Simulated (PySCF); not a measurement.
A mixed set of molecules.

All values: PBE0/pcSseg-1 (PySCF) at GFN2-xTB geometries, gas phase, one conformer each.

**Question.** Rank by dipole moment, highest first.
A. `[CH2:1]=[CH:2][P:3]([CH3:4])[CH2:5][CH2:6][CH3:7]` with C1–C2–P3–C4 -131°, C2–P3–C5–C6 -76°, P3–C5–C6–C7 -179°
B. `[CH3:1][CH:2]([CH3:3])[PH:4][CH:5]1[CH2:6][CH2:7]1` with C1–C2–P4–C5 -163°, C2–P4–C5–C6 -103°
C. `[CH3:1][C:2](=[O:3])[c:4]1[p:5][cH:6][o:7][c:8]1[C:9]#[N:10]` with C1–C2–C4–P5 180°
D. `[CH3:1][CH:2]([CH3:3])[CH:4]1[CH2:5][PH:6][CH2:7]1` with C1–C2–C4–C5 174°, C2–C4–C5–P6 -143°, C4–C5–P6–C7 17°, C5–P6–C7–C4 -17°, C2–C4–C7–P6 143°

**Answer.** C (1.98 D), D (1.47 D), B (1.31 D), A (1.11 D).

**Question.** Rank by LUMO energy, lowest first.
A. `CC(C)PC1CC1`
B. `C=C(C)PCCC`
C. `CC(=O)c1pcoc1C#N`
D. `P(CCC)(C)C=C`
E. `CC(C1CPC1)C`

**Answer.** C (-2.70 eV), D (-0.15 eV), B (0.23 eV), E (0.59 eV), A (0.87 eV).

**Question.** Rank by HOMO–LUMO gap, highest first.
A. `CC(C)PC1CC1`
B. `C=CP(C)CCC`
C. `CC(=O)c1pcoc1C#N`
D. `C=C(C)PCCC`
E. `CC(C)C1CPC1`

**Answer.** A (7.75 eV), E (7.25 eV), D (6.78 eV), B (6.50 eV), C (5.15 eV).

All values together:

```csv
SMILES,formula,μ (D),HOMO (eV),LUMO (eV),lowest IAO charge (e),highest IAO charge (e),lowest Hirshfeld charge (e),highest Hirshfeld charge (e)
C=CP(C)CCC,C6H13P,1.11,-6.65,-0.15,-0.608 (C),+0.496 (P),-0.168 (C),+0.151 (P)
C=C(C)PCCC,C6H13P,1.09,-6.55,0.23,-0.424 (C),+0.346 (P),-0.120 (C),+0.111 (P)
CC(C)C1CPC1,C6H13P,1.47,-6.66,0.59,-0.432 (C),+0.305 (P),-0.119 (C),+0.093 (P)
CC(C)PC1CC1,C6H13P,1.31,-6.88,0.87,-0.418 (C),+0.326 (P),-0.124 (C),+0.118 (P)
CC(=O)c1pcoc1C#N,C6H4NO2P,1.98,-7.85,-2.70,-0.477 (C),+0.385 (C/P),-0.223 (O),+0.156 (C)
```

Conformers: `[CH2:1]=[CH:2][P:3]([CH3:4])[CH2:5][CH2:6][CH3:7]` with C1–C2–P3–C4 -131°, C2–P3–C5–C6 -76°, P3–C5–C6–C7 -179°; `[CH2:1]=[C:2]([CH3:3])[PH:4][CH2:5][CH2:6][CH3:7]` with C1–C2–P4–C5 -36°, C2–P4–C5–C6 -159°, P4–C5–C6–C7 -177°; `[CH3:1][CH:2]([CH3:3])[CH:4]1[CH2:5][PH:6][CH2:7]1` with C1–C2–C4–C5 174°, C2–C4–C5–P6 -143°, C4–C5–P6–C7 17°, C5–P6–C7–C4 -17°, C2–C4–C7–P6 143°; `[CH3:1][CH:2]([CH3:3])[PH:4][CH:5]1[CH2:6][CH2:7]1` with C1–C2–P4–C5 -163°, C2–P4–C5–C6 -103°; `[CH3:1][C:2](=[O:3])[c:4]1[p:5][cH:6][o:7][c:8]1[C:9]#[N:10]` with C1–C2–C4–P5 180°.

Timing: 5 timed runs behind this (PBE0/pcSseg-1 NMR shielding; inputs of 14 to 20 atoms) took 24 to 87 s of wall time each (median 38 s), on one thread of Arm Neoverse V2 (where recorded). Some hosts were shared with other jobs, which can slow a run.
